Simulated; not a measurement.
Reactions of C3H4BClS (`CC#CB(S)Cl`).

Computed with an electronic-structure code on PBE0-D4/def2-TZVP structures; ΔE is electronic, products minus reactants. CCSD(T)/CBS is the MP2 limit (def2-TZVPP, def2-QZVPP) plus CCSD(T) − MP2 in def2-TZVPP, frozen cores. This one scheme is used for every species. DFT in def2-TZVPP. One conformer a species, not always the lowest.

| reaction | PBE-D4 (kJ/mol) | ωB97X-V (kJ/mol) | ωB97M-V (kJ/mol) |
| --- | --- | --- | --- |
| `CC#CB(S)Cl` + `CCCCF` → `FB(S)Cl` + `CC#CCCCC` | -121 | -130 | -132 |
| `CC#CB(S)Cl` + `C=C(F)C[SiH3]` → `C=C(F)B(S)Cl` + `CC#CC[SiH3]` | 40 | 38 | 40 |
| `CC#CB(S)Cl` + HCl → `SB(Cl)Cl` + `C#CC` | -18 | -26 | -26 |
| `CC#CB(S)Cl` + `C#CC=S` → `S=CB(S)Cl` + `C#CC#CC` | 27 | 34 | 34 |
| `CC#CB(S)Cl` + `[SiH3]Cl` → `SBCl` + `CC#C[SiH2]Cl` | 14 | 6 | 6 |
| `CC#CB(S)Cl` + H₂S → `CC#CS` + `SBCl` | 88 | 88 | 92 |
| `CC#CB(S)Cl` + `C=C` → `C=CB(S)Cl` + `C#CC` | 33 | 26 | 26 |
| `CC#CB(S)Cl` + `BOC(C)C` → `CC(C)OB(S)Cl` + `BC#CC` | 18 | 12 | 12 |
| `CC#CB(S)Cl` + H₂O → `CC#CO` + `SBCl` | 147 | 142 | 148 |

Give the CCSD(T)/CBS values in the same order. (Best estimate.)

Computed: -131, 40, -23, 30, 5, 94, 26, 15, 161 kJ/mol.

Largest T1 diagnostic: 0.016, for `C#CC=S`.

Wall times of runs on species here: PBE0-D4/def2-TZVP vibrational analysis (18 runs), 0.8 s to 3.5 min each. They ran on 2 to 4 threads of various AMD EPYC, Arm Neoverse and Intel Xeon processors (where recorded). Some shared hosts; development build.
